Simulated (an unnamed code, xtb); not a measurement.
# Ranking isomers of C2H9NO2Si

4 gas-phase structures of C2H9NO2Si, from a drawn sample of its isomers (lower ones may exist). Each was relaxed with GFN2-xTB; where two conformers were screened, the lower at r2SCAN-D4/def2-SVP is listed:

A. `CCO[Si@H](N)O`, a singlet
B. `CN(C)[SiH](O)O`, a singlet
C. `CO[SiH](N)OC`, a singlet
D. `CN[Si@H](O)OC`, a singlet

**Question.** Make a reasoned guess at their ranking by r2SCAN-D4/def2-SVP single-point energy.

**Answer.** Calculated order at r2SCAN-D4/def2-SVP: A (0.000), B (0.231), D (0.524), C (0.654) eV.

Energies above the lowest of each column, in eV; the last columns are at B3LYP/def2-SVP geometries (a dash: not run or not comparable):

| structure | GFN2-xTB | HF/STO-3G | r2SCAN-D4/def2-SVP | B3LYP/def2-SVP | CCSD(T)/def2-SVP + ΔMP2/def2-TZVPP |
| --- | --- | --- | --- | --- | --- |
| A | 0.142 | 0.000 | 0.000 | 0.000 | 0.000 |
| B | 0.000 | 0.324 | 0.231 | 0.291 | 0.276 |
| D | 0.312 | 0.218 | 0.524 | 0.487 | 0.583 |
| C | 0.483 | 0.081 | 0.654 | 0.576 | – |

CCSD(T)/def2-SVP + ΔMP2/def2-TZVPP puts A lowest of those it was run on; GFN2-xTB picks B. Flexible structures stand in one conformer each, not always the lowest. Frequencies (GFN2-xTB) were run for A, B, D alone. ΔMP2 is the change of the MP2 energy from the smaller to the larger basis.

Over these structures GFN2-xTB departs from r2SCAN-D4/def2-SVP by 0.130 eV on average once a common shift is removed. The r2SCAN-D4/def2-SVP energy: about 1.1 s on a shared host (unnamed code).

Hardware used for the timed runs behind this: 4 threads of Intel Xeon Platinum 8488C (Sapphire Rapids). The machines were shared with other jobs. The unnamed code was a development build.
